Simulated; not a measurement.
Reactions of `F[SiH2][S][GeH3]`.

Gas-phase electronic energies from the program, PBE0-D4/def2-TZVP geometries. CCSD(T)/CBS adds triple-zeta CCSD(T) − MP2 to the extrapolated MP2 energy (def2 sets, frozen cores). This one scheme is used for every species. DFT in def2-TZVPP. B3LYP here is the variant with VWN-RPA as its local correlation; programs differ in this. Elements past krypton have def2 core potentials. For Ga, Ge, I, In outer-core shells are correlated without core-valence functions, which leaves a few kJ/mol of doubt a bond. Scalar relativity is left out up to krypton. Each species was taken in one conformer, which may not be the lowest. Close contacts that the SMILES don't draw, and that count in the energies: F···Al 2.07 Å in `C[CH]([AlH2])[SiH2]F`.

```
                                                                       reaction  ωB97M-V (kcal/mol)  B3LYP-D4 (kcal/mol)  CCSD/CBS(def2) (kcal/mol)  CCSD(T)/CBS(def2) (kcal/mol)
     `F[SiH2][S][GeH3]` + `O[SiH](Cl)Cl` → `F[SiH2]O[SiH](Cl)Cl` + `[SH][GeH3]`               -12.1                -13.2                      -13.5                         -12.4
                             `F[SiH2][S][GeH3]` + HI → `[GeH3][S][SiH2]I` + H–F                14.1                 14.1                       12.3                          11.4
                            `F[SiH2][S][GeH3]` + H₂O → `O[SiH2][S][GeH3]` + H–F                10.4                 10.5                       10.5                          10.2
      `F[SiH2][S][GeH3]` + `[Cl][InH][I]` → `[GeH3][S][SiH2]I` + `[F][InH][Cl]`                33.2                 33.1                       34.1                          33.2
  `F[SiH2][S][GeH3]` + `CC(=S)O[SiH2]O` → `CC(=S)[O][GeH3]` + `O[SiH2]S[SiH2]F`                12.7                 12.8                       13.5                          12.8
`F[SiH2][S][GeH3]` + `C[CH]([AlH2])CO` → `C[CH]([AlH2])[SiH2]F` + `OC[S][GeH3]`                10.6                 11.2                       12.5                          11.6
                                   `F[SiH2][S][GeH3]` → `[SH][GeH3]` + `F[SiH]`                63.9                 63.9                       65.4                          66.4
    `F[SiH2][S][GeH3]` + `C[O][GaH][OH]` → `CO[SiH2][S][GeH3]` + `[OH][GaH][F]`                 2.1                  2.4                        3.4                           3.4
     `F[SiH2][S][GeH3]` + `[SiH3][GeH3]` → `F[SiH2][GeH2][SiH3]` + `[SH][GeH3]`                14.9                 13.7                       14.2                          14.5
                                         `F[SiH2][S][GeH3]` → `F[SiH](S)[GeH3]`                 9.2                  8.5                        9.2                           9.2
```

Largest T1 diagnostic: 0.015, for `CC(=S)[O][GeH3]`.

Wall times of runs on species here (2 to 14 atoms): PBE0-D4/def2-TZVPP single point (24 runs), 0.15 to 17 s each on 2 to 4 threads, plus one NVIDIA H100 GPU for 2 of the runs; B97M-V/def2-TZVPP single point (16 runs), 0.45 to 14 s each on 2 to 4 threads; PBE0-D4/def2-TZVP relaxation (24 runs), 0.76 s to 2.4 min each on 2 to 4 threads, plus one NVIDIA H100 GPU for 3 of the runs; CCSD(T)/def2-TZVPP single point (24 runs), 0.25 s to 7.3 min each on 2 to 4 threads, plus one NVIDIA H100 GPU for 4 of the runs. They ran on various AMD EPYC, Arm Neoverse and Intel Xeon processors (where recorded). Some hosts and some GPUs were shared with other jobs. The program was a development build.
